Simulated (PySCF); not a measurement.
The vertical singlet excitations below were computed for one of the candidates. Method used: PySCF, TDDFT CAM-B3LYP/def2-SVPD, vertical, gas phase, core orbitals frozen in the response. Geometries: GFN2-xTB, one conformer each.

| state | E (eV) | λ (nm) | f |
| --- | --- | --- | --- |
| S1 | 5.86 | 211.5 | 0.020 |
| S2 | 6.50 | 190.9 | 0.072 |
| S3 | 6.81 | 182.0 | 0.144 |
| S4 | 7.19 | 172.4 | 0.097 |
| S5 | 7.39 | 167.8 | 0.101 |
| S6 | 7.67 | 161.6 | 0.074 |
| S7 | 8.01 | 154.8 | 0.053 |
| S8 | 8.18 | 151.5 | 0.033 |

Orbital energies (eV): HOMO-3 -12.87, HOMO-2 -12.39, HOMO-1 -10.46, HOMO -8.63, LUMO 0.69, LUMO+1 1.15, LUMO+2 1.33.

Problem. Which structure fits?
A. `CP1CCCCC1`
B. `FC(=C(P)F)F`
C. `Cc1ccccp1`

Solution. B. Its S1 lies at 5.86 eV; the nearest of the others has S1 at 6.47 eV. S1 is HOMO→LUMO (78%), HOMO→LUMO+2 (10%). Löwdin shares by element: HOMO carbon 44%, phosphorus 26%, fluorine 8% or more (atoms not listed hold the other 22%); LUMO carbon 38%, phosphorus 30%, hydrogen 9% or more (atoms not listed hold the other 23%). At the same level the other candidates give, for their lowest levels:
- `Cc1ccccp1`: 4.78 eV (f 0.012); 5.15 eV (f 0.018); 5.15 eV (f 0.097); 5.76 eV (f 0.000); 6.03 eV (f 0.342); T1 3.19 eV; HOMO -8.06, LUMO -0.31 eV
- `CP1CCCCC1`: 6.47 eV (f 0.096); 6.65 eV (f 0.094); 6.72 eV (f 0.009); 7.15 eV (f 0.179); 7.63 eV (f 0.004); T1 5.46 eV; HOMO -7.74, LUMO 1.46 eV

Shape of the structure used: `[F:1][C:2]([F:3])=[C:4]([F:5])[PH2:6]`: H–P6–C4–C2 127°, H–P6–C4–C2 33°.
Triplets come from the Tamm–Dancoff approximation.

Time and hardware: 3 timed runs behind this (TDDFT CAM-B3LYP/def2-SVPD; inputs of 8 to 20 atoms) took 46 to 74 s of wall time each, on one thread of Arm Neoverse N1 or Arm Neoverse V2 (where recorded). Some hosts were shared with other jobs, which can slow a run.
